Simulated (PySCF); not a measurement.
Field gradients from PBE0/pcSseg-1 densities (PySCF, non-relativistic) at GFN2-xTB geometries, isolated species, one conformer each; χzz is the principal value of largest magnitude, with Q(14N) = 0.02044 b, Q(17O) = −0.0256 b. GFN2-xTB bond lengths can be off by several hundredths of an ångström, more for odd bonds, and the gradients follow them. The small basis limits the accuracy of the gradients.

Q: These 14N couplings (χzz in MHz, η) are listed in rising order: (-6.846, 0.46); (-6.556, 0.31); (-5.111, 0.37); (-4.749, 0.17); (-4.186, 0.50); (-3.857, 0.24). Assign them to: N8 (two-coordinate ring nitrogen) in `[CH3:1][C:2](=[O:3])[c:4]1[cH:5][cH:6][n:7][n-:8]1`; N5 (hydrazine nitrogen) in `[CH3:1][C:2]([CH3:3])([CH3:4])[NH:5][NH:6][SiH3:7]`; N4 (pyridine-type nitrogen) in `[CH3:1][CH2:2][c:3]1[n:4][nH:5][n:6][c:7]1[S:8][CH3:9]`; the nitrogen bridging silicon atoms of `O=C([SiH]1N[SiH2]N1)C(F)(F)F`; N6 (two-coordinate ring nitrogen) in `[CH2:1]=[CH:2][c:3]1[n:4][n:5][n-:6][c:7]1[O:8][CH3:9]`; N4 (pyridine-type nitrogen) in `[SiH3:1][c:2]1[n:3][n:4][cH:5][c:6]([Cl:7])[n:8]1`.

A: -6.846 MHz, η 0.46: N5 (hydrazine nitrogen) in `[CH3:1][C:2]([CH3:3])([CH3:4])[NH:5][NH:6][SiH3:7]`; -6.556 MHz, η 0.31: N4 (pyridine-type nitrogen) in `[SiH3:1][c:2]1[n:3][n:4][cH:5][c:6]([Cl:7])[n:8]1`; -5.111 MHz, η 0.37: N4 (pyridine-type nitrogen) in `[CH3:1][CH2:2][c:3]1[n:4][nH:5][n:6][c:7]1[S:8][CH3:9]`; -4.749 MHz, η 0.17: N8 (two-coordinate ring nitrogen) in `[CH3:1][C:2](=[O:3])[c:4]1[cH:5][cH:6][n:7][n-:8]1`; -4.186 MHz, η 0.50: N6 (two-coordinate ring nitrogen) in `[CH2:1]=[CH:2][c:3]1[n:4][n:5][n-:6][c:7]1[O:8][CH3:9]`; -3.857 MHz, η 0.24: the nitrogen bridging silicon atoms of `O=C([SiH]1N[SiH2]N1)C(F)(F)F`.

Q: These 17O couplings (χzz in MHz, η) are listed in rising order: (-11.62, 0.89); (10.99, 0.12); (12.98, 0.70). Assign them to: the aryl ether oxygen of `C=Cc1nn[n-]c1OC`; the carbonyl oxygen of `O=C([SiH]1N[SiH2]N1)C(F)(F)F`; the ketone oxygen of `CC(=O)c1ccn[n-]1`.

A: -11.62 MHz, η 0.89: the aryl ether oxygen of `C=Cc1nn[n-]c1OC`; 10.99 MHz, η 0.12: the ketone oxygen of `CC(=O)c1ccn[n-]1`; 12.98 MHz, η 0.70: the carbonyl oxygen of `O=C([SiH]1N[SiH2]N1)C(F)(F)F`.

All sites together:

```
nucleus                                                                                         site  Vzz (au)     η  χzz (MHz)
    14N      N8 (two-coordinate ring nitrogen) in [CH3:1][C:2](=[O:3])[c:4]1[cH:5][cH:6][n:7][n-:8]1    -0.989  0.17     -4.749
    14N                N5 (hydrazine nitrogen) in [CH3:1][C:2]([CH3:3])([CH3:4])[NH:5][NH:6][SiH3:7]    -1.425  0.46     -6.846
    14N        N4 (pyridine-type nitrogen) in [CH3:1][CH2:2][c:3]1[n:4][nH:5][n:6][c:7]1[S:8][CH3:9]    -1.064  0.37     -5.111
    14N                          the nitrogen bridging silicon atoms of O=C([SiH]1N[SiH2]N1)C(F)(F)F    -0.803  0.24     -3.857
    14N  N6 (two-coordinate ring nitrogen) in [CH2:1]=[CH:2][c:3]1[n:4][n:5][n-:6][c:7]1[O:8][CH3:9]    -0.872  0.50     -4.186
    14N             N4 (pyridine-type nitrogen) in [SiH3:1][c:2]1[n:3][n:4][cH:5][c:6]([Cl:7])[n:8]1    -1.365  0.31     -6.556
    17O                                                     the aryl ether oxygen of C=Cc1nn[n-]c1OC     1.932  0.89     -11.62
    17O                                          the carbonyl oxygen of O=C([SiH]1N[SiH2]N1)C(F)(F)F    -2.157  0.70      12.98
    17O                                                        the ketone oxygen of CC(=O)c1ccn[n-]1    -1.827  0.12      10.99
```

Run times: 6 timed runs behind this (PBE0/pcSseg-1 NMR shielding; inputs of 12 to 21 atoms) needed 20 s to 2.2 min of wall time each (median 33 s), on one thread of Arm Neoverse N1 or Intel Xeon at 2.5 GHz (where recorded). Some hosts were shared with other jobs.
